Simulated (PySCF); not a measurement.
From one molecule to another.

First species: C7H13BO2.
SMILES with atom numbers: `[CH2:1]=[C:2]([CH3:3])[CH2:4][B:5]([OH:6])[O:7][CH:8]1[CH2:9][CH2:10]1` (hydrogens: H11, H12 on C1; H13, H14, H15 on C3; H16, H17 on C4; H18 on O6; H19 on C8; H20, H21 on C9; H22, H23 on C10)

Second species: C4H8O.
Bonds: C1–C2, C2–C3, C2–C4, C4–O5 (double). Hydrogens: H6, H7, H8 on C1; H9 on C2; H10, H11, H12 on C3; H13 on C4.

Levels: CAM-B3LYP/def2-SVPD for HOMO energy, LUMO energy, HOMO–LUMO gap and static isotropic polarisability; TDDFT CAM-B3LYP/def2-SVPD for lowest singlet excitation; TDA CAM-B3LYP/def2-SVPD for lowest triplet excitation (Tamm–Dancoff); ΔSCF CAM-B3LYP/def2-SVPD for vertical ionisation energy. Geometries: PBE0-D3(BJ)/def2-SVP. Each structure is a single optimised conformer of the isolated species, non-relativistic unless stated; the electronic structure was computed with PySCF and density fitting.

The conformers computed, where there is a choice (atom-mapped SMILES and torsion angles):
- `[CH3:1][CH:2]([CH3:3])[CH:4]=[O:5]`: C1–C2–C4–O5 0°

The conformers of `C=C(C)CB(O)OC1CC1` aren't listed.

Values for the first species:

| Quantity | Value |
| --- | --- |
| HOMO energy | -8.20 eV |
| LUMO energy | 0.86 eV |
| HOMO–LUMO gap | 9.06 eV |
| Lowest singlet excitation | 6.50 eV |
| Lowest triplet excitation (Tamm–Dancoff) | 4.21 eV |
| Static isotropic polarisability | 102.0 au |
| Vertical ionisation energy | 8.89 eV |

(1) Estimate the same properties for the second species, and the change in each.

Answers

(1) 
```json
{"property": "HOMO energy", "first": "-8.20 eV", "second": "-8.91 eV", "second less first": "-0.71 eV"}
{"property": "LUMO energy", "first": "0.86 eV", "second": "0.40 eV", "second less first": "-0.46 eV"}
{"property": "HOMO–LUMO gap", "first": "9.06 eV", "second": "9.31 eV", "second less first": "+0.25 eV"}
{"property": "lowest singlet excitation", "first": "6.50 eV", "second": "4.32 eV", "second less first": "-2.18 eV"}
{"property": "lowest triplet excitation (Tamm–Dancoff)", "first": "4.21 eV", "second": "3.73 eV", "second less first": "-0.48 eV"}
{"property": "static isotropic polarisability", "first": "102.0 au", "second": "53.0 au", "second less first": "-49.0 au"}
{"property": "vertical ionisation energy", "first": "8.89 eV", "second": "9.93 eV", "second less first": "+1.04 eV"}
```

On the first: The ΔSCF ionisation energy exceeds −ε(HOMO) by 0.69 eV with CAM-B3LYP. S1 lies 2.56 eV below the HOMO–LUMO gap; its leading configuration is HOMO→LUMO+1, weight 0.65.

On the second: The vertical singlet–triplet gap S1 − T1 is 0.59 eV (TDDFT singlet less Tamm–Dancoff triplet; S1: HOMO→LUMO, weight 0.92; T1: HOMO→LUMO, weight 0.91). The 10 singlets span 4.32 to 9.35 eV, and their oscillator strengths add up to 0.27.

Cost: of two timed runs behind this (TDDFT CAM-B3LYP/def2-SVPD; inputs of 13 to 23 atoms), the shorter needed 36 s of wall time and the longer 10 min, on one thread (processor not recorded).
